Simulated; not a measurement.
Computed with B3LYP-D3(BJ)/def2-TZVP. No frequencies were computed at this level.

Input:
```yaml
crystal:
  periodic: [false, false, false]
  atoms:
    - { symbol: N, position_ang: [-1.090313, 0.189363, 0.491875] }
    - { symbol: Si, position_ang: [0.051433, 1.484915, 0.207804] }
    - { symbol: Si, position_ang: [1.377684, -0.238943, -0.625434] }
    - { symbol: Si, position_ang: [-0.537123, -1.400753, 0.014144] }
    - { symbol: H, position_ang: [-1.997762, 0.346974, 0.901346] }
    - { symbol: H, position_ang: [-0.545466, 2.501784, -0.670096] }
    - { symbol: H, position_ang: [0.36609, 2.169448, 1.470534] }
    - { symbol: H, position_ang: [1.740485, -0.217394, -2.050823] }
    - { symbol: H, position_ang: [2.642397, -0.54312, 0.061802] }
    - { symbol: H, position_ang: [-0.547395, -2.309681, 1.169929] }
    - { symbol: H, position_ang: [-1.460028, -1.982592, -0.971083] }
basis:
  gaussian: { orbitals: def2-tzvp }
hamiltonian:
  xc: b3lyp
  dispersion: d3bj
relax:
  max_steps: 150
```

Output:

```
Functional definition: B3LYP
1246 factors; their error is unknown
mean field evaluation 1: about -25232.0601 eV, gradient 6.7e1 eV
mean field evaluation 2: about -25201.6598 eV, gradient 1.2e2 eV
mean field evaluation 4: about -25240.5880 eV, gradient 5.1e0 eV
mean field evaluation 8: about -25240.6684 eV, gradient 7.3e-2 eV
mean field evaluation 16: about -25240.7461 eV, gradient 5.0e-5 eV
mean field -25240.74607141 eV, -927.5803093320 hartree, gradient 5.0e-5 eV, S^2 0.000000; 0 other end points of the search recorded, 0 dependent functions left out
reference -25240.74637087 eV, -927.5803203370 hartree; 28, 28 occupied and 156, 156 virtual orbitals, 1246 factors
relax step   1: F+E_penalty+E_count = -25241.30090480 eV  Δ(F+E_penalty+E_count) = +0.000e0 eV  max|allowed force component| = 7.715e-1 eV/Å  Δτ_max = 0.0000 Å  (26 SCF iters, accepted)
these checks for a lower state are left out or cut short: starts, cluster_reference, orbital_swaps, neighbouring_geometries, increment
1246 factors; their error is unknown
mean field -25240.90380713 eV, -927.5861060129 hartree, gradient 1.7e-5 eV, S^2 0.000000; 0 other end points of the search recorded, 0 dependent functions left out
reference -25240.90410944 eV, -927.5861171226 hartree; 28, 28 occupied and 156, 156 virtual orbitals, 1246 factors
relax step   2: F+E_penalty+E_count = -25241.45641100 eV  Δ(F+E_penalty+E_count) = -1.555e-1 eV  max|allowed force component| = 1.440e-1 eV/Å  Δτ_max = 0.1132 Å  (29 SCF iters, accepted)
these checks for a lower state are left out or cut short: starts, cluster_reference, orbital_swaps, neighbouring_geometries, increment
1246 factors; their error is unknown
mean field -25240.90631477 eV, -927.5861981671 hartree, gradient 6.1e-6 eV, S^2 0.000000; 0 other end points of the search recorded, 0 dependent functions left out
reference -25240.90661688 eV, -927.5862092694 hartree; 28, 28 occupied and 156, 156 virtual orbitals, 1246 factors
relax step   3: F+E_penalty+E_count = -25241.45956488 eV  Δ(F+E_penalty+E_count) = -3.154e-3 eV  max|allowed force component| = 4.310e-2 eV/Å  Δτ_max = 0.0125 Å  (31 SCF iters, accepted)
these checks for a lower state are left out or cut short: starts, cluster_reference, orbital_swaps, neighbouring_geometries, increment
1246 factors; their error is unknown
mean field evaluation 32: about -25240.9060 eV, gradient 2.1e-1 eV
mean field -25240.90609884 eV, -927.5861902315 hartree, gradient 1.5e-5 eV, S^2 0.000000; 0 other end points of the search recorded, 0 dependent functions left out
reference -25240.90640079 eV, -927.5862013281 hartree; 28, 28 occupied and 156, 156 virtual orbitals, 1246 factors
relax step   4: F+E_penalty+E_count = -25241.45986637 eV  Δ(F+E_penalty+E_count) = -3.015e-4 eV  max|allowed force component| = 9.724e-3 eV/Å  Δτ_max = 0.0048 Å  (23 SCF iters, accepted)
1246 factors; their error is unknown
mean field -25240.90609884 eV, -927.5861902315 hartree, gradient 1.6e-5 eV, S^2 0.000000; 1 other end points of the search recorded, 0 dependent functions left out
reference -25240.90640079 eV, -927.5862013281 hartree; 28, 28 occupied and 156, 156 virtual orbitals, 1246 factors
Total energy: -25241.46016832 eV, -927.6065519096 hartree
Atom 0 at    -1.185634     0.205846     0.535919 Å, force    -0.002328     0.000519     0.000079 eV/Å
Atom 1 at     0.000235     1.448880     0.223059 Å, force    -0.004048    -0.009482     0.003753 eV/Å
Atom 2 at     1.397546    -0.242550    -0.633013 Å, force    -0.004120     0.000978    -0.002150 eV/Å
Atom 3 at    -0.570583    -1.349890     0.035226 Å, force    -0.000121     0.009724     0.005036 eV/Å
Atom 4 at    -2.094078     0.363517     0.947378 Å, force     0.003964    -0.000678    -0.002250 eV/Å
Atom 5 at    -0.474217     2.494040    -0.721942 Å, force     0.001700    -0.001888    -0.000523 eV/Å
Atom 6 at     0.451637     2.156984     1.450000 Å, force     0.000488    -0.000388    -0.001571 eV/Å
Atom 7 at     1.692760    -0.205342    -2.084597 Å, force     0.002825    -0.000716     0.002126 eV/Å
Atom 8 at     2.635743    -0.545781     0.122363 Å, force    -0.001311     0.000449    -0.002662 eV/Å
Atom 9 at    -0.463297    -2.329027     1.148931 Å, force     0.000640     0.000361    -0.001516 eV/Å
Atom 10 at    -1.390110    -1.996674    -1.023327 Å, force     0.002310     0.001121    -0.000323 eV/Å
Dipole moment:    -0.127339     0.022110     0.057565 e Å
```

Cost: about 40 core-seconds (a rough figure).
